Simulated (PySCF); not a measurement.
Choosing a molecule for a target property.

Species are written as SMILES; each is one conformer at its optimised geometry, gas phase, non-relativistic unless stated; the electronic structure was computed with PySCF and density fitting.

Dipoles, sizes and rotational constants follow the conformer. The torsions of the flexible species, by atom-mapped SMILES:
- `[SiH3:1][C:2]1=[CH:3][P:4]1[c:5]1[cH:6][cH:7][s:8][cH:9]1`: C3–P4–C5–C6 29°
- `[CH3:1][CH2:2][NH:3][SiH2:4][SiH2:5][CH:6]([F:7])[F:8]`: C1–C2–N3–Si4 -142°, C2–N3–Si4–Si5 54°, N3–Si4–Si5–C6 179°, Si4–Si5–C6–F7 -58°
- `[CH3:1][CH:2]([CH3:3])[n:4]1[n:5][c:6]([F:7])[cH:8][c:9]1[SiH3:10]`: C1–C2–N4–N5 -61°
- `[CH3:1][CH2:2]/[CH:3]=[P:4]\[N:5]([CH2:6][CH3:7])[CH2:8][CH3:9]`: C1–C2–C3–P4 113°, C3–P4–N5–C6 -82°, P4–N5–C6–C7 146°, P4–N5–C8–C9 -55°

(1) Wanted: HOMO–LUMO gap below 6 eV (PBE0/pcSseg-1) and dipole moment above 4 D (PBE0/pcSseg-1), at GFN2-xTB geometries. Which candidate meets both?
A. `CC(C)n1nc(F)cc1[SiH3]`
B. `CCN[SiH2][SiH2]C(F)F`
C. `CC1=COC(C#N)=CO1`
D. `C1([SiH3])=CP1c1ccsc1`

(2) Wanted: HOMO energy above -7 eV (PBE0/pcSseg-1) and smallest rotational constant above 0.8 GHz (GFN2-xTB), at GFN2-xTB geometries. Which candidate meets both?
A. `CC(C)n1nc(F)cc1[SiH3]`
B. `[SiH3]C1=CP1c1ccsc1`
C. `CC/C=P\N(CC)CC`
D. `CC1=COC(C#N)=CO1`

Answers

(1) C. Computed values:
```csv
species,HOMO–LUMO gap,dipole moment
CC1=COC(C#N)=CO1,4.75 eV,5.01 D
C1([SiH3])=CP1c1ccsc1,5.59 eV,1.56 D
CCN[SiH2][SiH2]C(F)F,6.24 eV,2.82 D
CC(C)n1nc(F)cc1[SiH3],6.89 eV,3.37 D
```

(2) D. Computed values:
| species | HOMO energy | smallest rotational constant |
| --- | --- | --- |
| CC(C)n1nc(F)cc1[SiH3] | -7.13 eV | 0.636 GHz |
| [SiH3]C1=CP1c1ccsc1 | -6.71 eV | 0.484 GHz |
| CC1=COC(C#N)=CO1 | -6.22 eV | 0.874 GHz |
| CC/C=P\N(CC)CC | -5.91 eV | 0.755 GHz |

Cost: 5 timed runs behind this (PBE0/pcSseg-1 NMR shielding; inputs of 14 to 25 atoms) took 23 s to 2.6 min of wall time each (median 56 s), on one thread of Arm Neoverse N1 or Arm Neoverse V1 (where recorded). Some hosts were shared with other jobs.
